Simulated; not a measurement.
Values are calculated unless marked as measured or tabulated.
W3+, 71 electrons, occupied as [Xe] 4f14 5d3. Level of theory: scalar-relativistic Kohn-Sham, SCAN, spin-polarised, spherical densities, finite nucleus; open shells are filled with parallel spins first (spin-orbit coupling, left out, can overturn this in heavy ions); meta-GGA in the generalised Kohn-Sham scheme; Fermi nuclear charge, rms radius 5.3658 fm (a radial shooting solver on a logarithmic mesh with Libxc functionals).

Normalised radial functions P(r) = r R(r), r in bohr:

| r | 5p up |
|---|---|
| 0.0007863 | 0.0011 |
| 0.0009081 | 0.0015 |
| 0.001049 | 0.0018 |
| 0.001211 | 0.0023 |
| 0.001399 | 0.0030 |
| 0.001615 | 0.0038 |
| 0.001866 | 0.0048 |
| 0.002155 | 0.0061 |
| 0.002488 | 0.0078 |
| 0.002874 | 0.0099 |
| 0.003319 | 0.0126 |
| 0.003833 | 0.0159 |
| 0.004426 | 0.0201 |
| 0.005112 | 0.0253 |
| 0.005904 | 0.0319 |
| 0.006764 | 0.0394 |
| 0.007812 | 0.0492 |
| 0.009021 | 0.0611 |
| 0.01042 | 0.0753 |
| 0.01203 | 0.0921 |
| 0.0139 | 0.1116 |
| 0.01605 | 0.1336 |
| 0.01853 | 0.1577 |
| 0.0214 | 0.1832 |
| 0.02472 | 0.2084 |
| 0.02855 | 0.2311 |
| 0.03297 | 0.2483 |
| 0.03808 | 0.2558 |
| 0.04397 | 0.2492 |
| 0.05079 | 0.2238 |
| 0.05865 | 0.1755 |
| 0.06774 | 0.1028 |
| 0.07823 | 0.0074 |
| 0.09034 | -0.1034 |
| 0.1043 | -0.2150 |
| 0.1205 | -0.3081 |
| 0.1392 | -0.3595 |
| 0.1607 | -0.3471 |
| 0.1856 | -0.2584 |
| 0.2143 | -0.0967 |
| 0.2475 | 0.1142 |
| 0.2859 | 0.3271 |
| 0.3302 | 0.4865 |
| 0.3813 | 0.5410 |
| 0.4404 | 0.4600 |
| 0.5086 | 0.2464 |
| 0.5873 | -0.0626 |
| 0.6729 | -0.3929 |
| 0.7771 | -0.7069 |
| 0.8975 | -0.9309 |
| 1.036 | -1.0373 |
| 1.197 | -1.0230 |
| 1.382 | -0.9062 |
| 1.597 | -0.7250 |
| 1.844 | -0.5244 |
| 2.129 | -0.3443 |
| 2.459 | -0.2014 |
| 2.84 | -0.1030 |
| 3.28 | -0.0455 |
| 3.788 | -0.0170 |
| 4.375 | -0.0052 |
| 5.052 | -0.0013 |
| 5.835 | -0.0003 |

5p up: eigenvalue -73.703 eV, 3 radial nodes at r = 0.0790, 0.230, 0.572 bohr, <r> = 1.24 bohr, 90 % of the charge inside 1.81 bohr.

Empty levels of this run are not shown, since the potential may be unsettled where no density lies.

The run behind this took 0.3 s of wall time on one thread (processor not recorded).
